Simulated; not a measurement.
All-electron atom: the tantalum ion Ta3+ in [Kr] 4d10 4f14 5s2 5p5 5d2 6d1 (not the ground configuration).

Calculated with a radial shooting solver on a logarithmic mesh with Libxc functionals: scalar-relativistic Kohn-Sham, RPBE, spin-polarised, spherical densities, point nucleus; open shells are filled with parallel spins first (spin-orbit coupling, left out, can overturn this in heavy ions).

Energy parts (hartree):
| part | energy |
|---|---|
| total | -15601.2793 |
| kinetic | 17145.0657 |
| electron-nucleus | -38437.6831 |
| Hartree | 6005.7942 |
| exchange-correlation | -314.4561 |

Orbitals (lengths in bohr, moments of r in powers of bohr; r(max) is where P^2 peaks):
1s up: occ. 1; eigenvalue (hartree) -2477.402; <1/r> 85.48; r(max) 0.01167; <r^2> 0.0004784; <r> 0.01866
1s down: occ. 1; eigenvalue (hartree) -2477.399; <1/r> 85.48; r(max) 0.01167; <r^2> 0.0004784; <r> 0.01866
2s up: occ. 1; eigenvalue (hartree) -426.8112; <1/r> 19.97; r(max) 0.06684; <r^2> 0.007372; <r> 0.07894
2s down: occ. 1; eigenvalue (hartree) -426.8049; <1/r> 19.97; r(max) 0.06684; <r^2> 0.007372; <r> 0.07894
2p up: occ. 3; eigenvalue (hartree) -374.1425; <1/r> 18.15; r(max) 0.05477; <r^2> 0.006084; <r> 0.07057
2p down: occ. 3; eigenvalue (hartree) -374.1359; <1/r> 18.15; r(max) 0.05477; <r^2> 0.006083; <r> 0.07057
3s up: occ. 1; eigenvalue (hartree) -98.85139; <1/r> 7.391; r(max) 0.1886; <r^2> 0.04793; <r> 0.2048
3s down: occ. 1; eigenvalue (hartree) -98.84872; <1/r> 7.391; r(max) 0.1886; <r^2> 0.04793; <r> 0.2048
3p up: occ. 3; eigenvalue (hartree) -83.18955; <1/r> 6.837; r(max) 0.1865; <r^2> 0.04865; <r> 0.2048
3p down: occ. 3; eigenvalue (hartree) -83.18626; <1/r> 6.836; r(max) 0.1865; <r^2> 0.04865; <r> 0.2048
3d up: occ. 5; eigenvalue (hartree) -64.93888; <1/r> 6.464; r(max) 0.1520; <r^2> 0.04038; <r> 0.1856
3d down: occ. 5; eigenvalue (hartree) -64.93387; <1/r> 6.463; r(max) 0.1520; <r^2> 0.04038; <r> 0.1856
4s up: occ. 1; eigenvalue (hartree) -21.27348; <1/r> 3.135; r(max) 0.4288; <r^2> 0.2376; <r> 0.4588
4s down: occ. 1; eigenvalue (hartree) -21.26640; <1/r> 3.134; r(max) 0.4289; <r^2> 0.2376; <r> 0.4588
4p up: occ. 3; eigenvalue (hartree) -16.13822; <1/r> 2.850; r(max) 0.4496; <r^2> 0.2707; <r> 0.4878
4p down: occ. 3; eigenvalue (hartree) -16.13131; <1/r> 2.850; r(max) 0.4496; <r^2> 0.2705; <r> 0.4877
4d up: occ. 5; eigenvalue (hartree) -9.56968; <1/r> 2.531; r(max) 0.4615; <r^2> 0.3175; <r> 0.5232
4d down: occ. 5; eigenvalue (hartree) -9.56084; <1/r> 2.532; r(max) 0.4616; <r^2> 0.3168; <r> 0.5228
5s up: occ. 1; eigenvalue (hartree) -4.08094; <1/r> 1.222; r(max) 0.9871; <r^2> 1.331; <r> 1.090
5s down: occ. 1; eigenvalue (hartree) -3.99884; <1/r> 1.232; r(max) 0.9820; <r^2> 1.316; <r> 1.083
5p up: occ. 3; eigenvalue (hartree) -2.81835; <1/r> 1.039; r(max) 1.117; <r^2> 1.780; <r> 1.257
5p down: occ. 2; eigenvalue (hartree) -2.72020; <1/r> 1.047; r(max) 1.109; <r^2> 1.770; <r> 1.252
4f up: occ. 7; eigenvalue (hartree) -2.30912; <1/r> 2.006; r(max) 0.4416; <r^2> 0.5095; <r> 0.6353
4f down: occ. 7; eigenvalue (hartree) -2.28778; <1/r> 2.019; r(max) 0.4412; <r^2> 0.4966; <r> 0.6286
5d up: occ. 2; eigenvalue (hartree) -1.34935; <1/r> 0.7482; r(max) 1.440; <r^2> 3.343; <r> 1.708
5d down: occ. 0; eigenvalue (hartree) -1.25075; <1/r> 0.7375; r(max) 1.439; <r^2> 3.474; <r> 1.738
6d up: occ. 1; eigenvalue (hartree) -0.55098; <1/r> 0.2986; r(max) 4.060; <r^2> 20.30; <r> 4.271

The highest occupied level is 6d up at -14.993 eV. The configuration is held as typed, so some empty levels lie below it. The density falls to 0.001 e/bohr^3 at r = 4.76 bohr.

Run time: the run behind this took 0.37 s on one thread (processor not recorded).
